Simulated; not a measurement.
A set of 12 reactions (redistribution), with CCSD(T)/CBS values in kJ/mol:

```json
{"reaction": "`O=C([SiH3])BO` + `BC(C)Cl` → `BC(Cl)BO` + `CC(=O)[SiH3]`", "ΔE": "-39.5"}
{"reaction": "`[GeH3][CH]1O[SiH2]O1` + `CN([SiH3])[SiH3]` → `C[N]([SiH3])[GeH3]` + `[SiH3]C1O[SiH2]O1`", "ΔE": "39.2"}
{"reaction": "`[ZnH][O][SiH2]Br` + `C[O][Ga]([F])[SH]` → `F[SiH2][O][ZnH]` + `C[O][Ga]([SH])[Br]`", "ΔE": "-94.4"}
{"reaction": "`[F][Al]([Cl])[SeH]` + `C[NH][GeH2][CH3]` → `C[NH][Al]([F])[Cl]` + `[CH3][GeH2][SeH]`", "ΔE": "-33.9"}
{"reaction": "`N[Si](O)(F)Cl` + `C=NB[SeH]` → `C=N[Si](O)(F)Cl` + `NB[SeH]`", "ΔE": "-9.8"}
{"reaction": "`C[SiH2]P` + `C[Se][Se][SiH3]` → `C[SiH2][Se][Se]C` + `[SiH3]P`", "ΔE": "-6.8"}
{"reaction": "`B[SiH](F)F` + `SC[NH][GeH3]` → `BC[NH][GeH3]` + `F[SiH](F)S`", "ΔE": "-123.1"}
{"reaction": "`B[SiH](F)F` + `CO[SiH]([SiH3])Cl` → `B[SiH](F)OC` + `F[SiH]([SiH3])Cl`", "ΔE": "5.4"}
{"reaction": "`FB(F)S` + `[NH2][Al]([Cl])[Cl]` → `NB(F)S` + `[F][Al]([Cl])[Cl]`", "ΔE": "-49.8"}
{"reaction": "`C[O][Mg][CH3]` + `CN(C)[Si]Cl` → `[CH3][Mg][N](C)C` + `CO[Si]Cl`", "ΔE": "51.9"}
{"reaction": "`BN[SiH2]C` + `N[SiH](O)Cl` → `BN[SiH2]Cl` + `C[SiH](N)O`", "ΔE": "8.0"}
{"reaction": "`C[SiH2]C=N` + `[NH]=[Mo](=[NH])([OH])[Cl]` → `N=C[SiH2]O` + `[CH3][Mo](=[NH])(=[NH])[Cl]`", "ΔE": "-14.1"}
```

Isolated molecules relaxed with PBE0-D4/def2-TZVP; ΔE leaves out vibrations. CCSD(T)/CBS adds triple-zeta CCSD(T) − MP2 to the extrapolated MP2 energy (def2 sets, frozen cores). This one scheme is used for every species. Functionals use def2-TZVPP. Elements past krypton have def2 core potentials. For Br, Ga, Ge, Mg, Mo, Se outer-core shells are correlated without core-valence functions, which leaves a few kJ/mol of doubt a bond. Scalar relativity is left out up to krypton. Each species was taken in one conformer, which may not be the lowest. Close contacts that the SMILES don't draw, and that count in the energies: Cl···B 2.13 Å in `BC(C)Cl`.

**Question.** Give the mean, mean absolute and largest difference (level minus CCSD(T)/CBS, kJ/mol) for: PBE-D4, r2SCAN-D4, PBE0-D4, ωB97X-V, ωB97M-V, r2SCAN, PBE0, HF/def2-TZVPP, MP2/def2-TZVPP, SCS-MP2/def2-TZVPP, CCSD/def2-TZVPP, CCSD(T)/def2-TZVPP, MP2/CBS(def2), CCSD/CBS(def2). (An estimate is asked.)

**Answer.** The program gave:
```csv
level,mean,mean absolute,largest
PBE-D4,2.5,5.9,21.5
r2SCAN-D4,1.0,5.1,15.6
PBE0-D4,1.1,3.6,12.7
ωB97X-V,0.7,2.9,11.7
ωB97M-V,-0.6,3.1,-10.3
r2SCAN,1.0,5.3,15.9
PBE0,0.9,4.2,13.7
HF/def2-TZVPP,-2.7,7.0,-19.4
MP2/def2-TZVPP,-0.6,1.6,-6.4
SCS-MP2/def2-TZVPP,-0.2,1.7,3.8
CCSD/def2-TZVPP,-0.6,2.2,4.9
CCSD(T)/def2-TZVPP,0.1,1.6,4.4
MP2/CBS(def2),-0.7,2.0,-8.3
CCSD/CBS(def2),-0.8,1.4,-4.4
```

The largest T1 diagnostic in the set is 0.021, for `[NH]=[Mo](=[NH])([OH])[Cl]` (customary mark 0.02).

CCSD(T)/CBS is a level of theory with its own doubt, and the functionals carry their triple-zeta basis error, so these figures describe this set and don't rank the functionals.

Wall times of runs on species here (4 to 14 atoms): PBE-D4/def2-TZVPP single point (47 runs), 0.5 to 18 s each on 2 to 4 threads, plus one NVIDIA H100 GPU for one of the runs; r2SCAN-D4/def2-TZVPP single point (47 runs), 1 to 14 s each on 2 to 4 threads, plus one NVIDIA H100 GPU for one of the runs; wB97X-V/def2-TZVPP single point (47 runs), 1.4 to 31 s each on 2 to 4 threads, plus one NVIDIA H100 GPU for one of the runs; wB97M-V/def2-TZVPP single point (47 runs), 1.9 to 39 s each on 2 to 4 threads, plus one NVIDIA H100 GPU for one of the runs; PBE0-D4/def2-TZVP relaxation (47 runs), 3.8 s to 3 min each on 2 to 4 threads, plus one NVIDIA H100 GPU for 3 of the runs; PBE0-D4/def2-TZVP vibrational analysis (41 runs), 8 s to 9.5 min each on 2 to 4 threads, plus one NVIDIA H100 GPU for 3 of the runs. They ran on various AMD EPYC, Arm Neoverse and Intel Xeon processors (where recorded). Some hosts and some GPUs were shared, so the times are rough. The program was a development build.
